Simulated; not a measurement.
Reactions of CH₇BO₃Si, SMILES `BO[Si](C)(O)O`.

Calculated with an electronic-structure code (gas phase, PBE0-D4/def2-TZVP geometries, no zero-point term in ΔE). CBS: MP2 limit from def2 TZ/QZ plus the TZ coupled-cluster correction, frozen cores. This one scheme is used for every species, atoms too. No spin–orbit coupling; open shells (•) take unrestricted orbitals. Spin–orbit coupling would lower the free atoms: a little for B, C, O, Si. Bonds to Br, Ge are less sure, by a few kJ/mol each and by 10 to 20 or more in all where they break to atoms, as the def2 sets lack core-valence functions. Scalar relativity is left out up to krypton. Each species was taken in one conformer, which may not be the lowest.

Question: Order these by ΔE at CCSD(T)/CBS, lowest first. (Estimate.)
A. `BO[Si](C)(O)O` + `CB[SiH2][AlH2]` → `C[Si](C)(O)O` + `BOB[SiH2][AlH2]`
B. `BO[Si](C)(O)O` + H₂ → `C[SiH](O)O` + `BO`
C. `BO[Si](C)(O)O` + HBr → `C[Si](O)(O)Br` + `BO`
D. `BO[Si](C)(O)O` → B• + C• + 7 H• + 3 O• + Si•
E. `BO[Si](C)(O)O` + `C[SiH](O)O` → `C[SiH](O)O[Si](C)(O)O` + `BO`
F. `BO[Si](C)(O)O` + `CS[SiH2][SiH3]` → `C[Si](O)(O)[SiH3]` + `BO[SiH2]SC`
G. `BO[Si](C)(O)O` + `[OH][GeH3]` → `B[O][GeH3]` + `C[Si](O)(O)O`
H. `BO[Si](C)(O)O` + H₂O → `BO[Si](O)(O)O` + CH₄

Answer: H (-108.6 kJ/mol), E (-24.4 kJ/mol), G (-10.4 kJ/mol), C (-0.3 kJ/mol), A (+12.6 kJ/mol), F (+41.4 kJ/mol), B (+94.8 kJ/mol), D (+5292.5 kJ/mol).

Largest T1 diagnostic: 0.017, for `BOB[SiH2][AlH2]`.

Wall-clock times of runs on species here: PBE0-D4/def2-TZVP vibrational analysis (14 runs), 0.15 s to 4.4 min each. They ran on 2 to 4 threads of various AMD EPYC, Arm Neoverse and Intel Xeon processors (where recorded), plus one NVIDIA H100 GPU for one of the runs. Some shared hosts and GPUs; development build.
